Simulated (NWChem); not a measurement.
|  | SMILES | formula | geometry optimised at |
|---|---|---|---|
| A | C[SiH](C)P | C2H9PSi | B3LYP/6-31G* (spherical d) |
| B | O=CC1OCO1 | C3H4O3 | PBE0/def2-SVP |
| C | CC1(F)CC1 | C4H7F | PBE0/def2-SVP |
| D | Fc1nccs1 | C3H2FNS | B3LYP/6-31G* (spherical d) |

Problem. Rank by solvation free energy in water, lowest first, as NWChem gives it at M06-2X/def2-SVP with SMD on gas-phase geometries. Flexible species stand in one conformer each, which need not be the lowest.

Solution. B (-6.3 kcal/mol), D (-2.9 kcal/mol), C (-0.4 kcal/mol), A (2.2 kcal/mol)
